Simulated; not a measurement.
Bk VIII, configuration [Xe] 4f14 5d10 5f(5/2: 5, 7/2: 0) 6s1 6p6 (not the ground configuration).

Calculated with a radial shooting solver on a logarithmic mesh with Libxc functionals: Dirac Kohn-Sham, relativistic LDA (MacDonald-Vosko exchange, VWN5 correlation), spin-unpolarised, spherical densities, finite nucleus; Fermi nuclear charge, rms radius 5.82 fm (estimated from 0.836 A^(1/3) + 0.57 fm).

Energy parts (eV):
| part | energy |
|---|---|
| total | -873165.40 |
| kinetic | 1095294.94 |
| electron-nucleus | -2271172.62 |
| Hartree | 314288.31 |
| exchange-correlation | -11576.02 |

Orbitals (lengths in bohr, moments of r in powers of bohr; r(max) is where P^2 peaks):
| orbital | occ. | eigenvalue (eV) | r(max) | <1/r> | <r> |
|---|---|---|---|---|---|
| 1s1/2 | 2 | -130734.5 | 0.007411 | 134.2 | 0.01267 |
| 2s1/2 | 2 | -25026.28 | 0.04496 | 34.36 | 0.05230 |
| 2p1/2 | 2 | -24217.43 | 0.03157 | 34.35 | 0.04200 |
| 2p3/2 | 4 | -19304.97 | 0.04113 | 24.15 | 0.05287 |
| 3s1/2 | 2 | -6507.319 | 0.1272 | 12.44 | 0.1364 |
| 3p1/2 | 2 | -6130.978 | 0.1172 | 12.36 | 0.1276 |
| 3p3/2 | 4 | -4981.740 | 0.1361 | 9.649 | 0.1471 |
| 3d3/2 | 4 | -4385.123 | 0.1040 | 9.561 | 0.1263 |
| 3d5/2 | 6 | -4157.673 | 0.1090 | 9.042 | 0.1320 |
| 4s1/2 | 2 | -1784.654 | 0.2819 | 5.348 | 0.2947 |
| 4p1/2 | 2 | -1610.658 | 0.2771 | 5.244 | 0.2919 |
| 4p3/2 | 4 | -1302.391 | 0.3132 | 4.308 | 0.3296 |
| 4d3/2 | 4 | -1025.296 | 0.2997 | 4.139 | 0.3238 |
| 4d5/2 | 6 | -969.3117 | 0.3099 | 3.955 | 0.3348 |
| 4f5/2 | 6 | -602.5467 | 0.2596 | 3.713 | 0.3189 |
| 4f7/2 | 8 | -587.2301 | 0.2640 | 3.644 | 0.3242 |
| 5s1/2 | 2 | -484.9455 | 0.5764 | 2.424 | 0.6019 |
| 5p1/2 | 2 | -413.9807 | 0.5891 | 2.316 | 0.6210 |
| 5p3/2 | 4 | -335.1364 | 0.6613 | 1.963 | 0.6989 |
| 5d3/2 | 4 | -230.0770 | 0.7024 | 1.756 | 0.7636 |
| 5d5/2 | 6 | -218.0085 | 0.7251 | 1.686 | 0.7893 |
| 5f5/2 | 5 | -101.1076 | 0.8527 | 1.278 | 1.014 |
| 5f7/2 | 0 | -99.1299 | 0.8668 | 1.254 | 1.031 |
| 6s1/2 | 1 | -146.1226 | 1.179 | 1.085 | 1.250 |
| 6p1/2 | 2 | -122.6008 | 1.257 | 0.9962 | 1.346 |
| 6p3/2 | 4 | -105.8361 | 1.417 | 0.8641 | 1.512 |

The highest occupied level is 5f5/2 at -101.11 eV. Summed over all electrons, <r^2> = 36.88 bohr^2, which gives a Langevin (diamagnetic) susceptibility term of -29.2 x 10^-6 cm^3/mol.

The run behind this took 0.22 s (wall time) on one thread (processor not recorded).
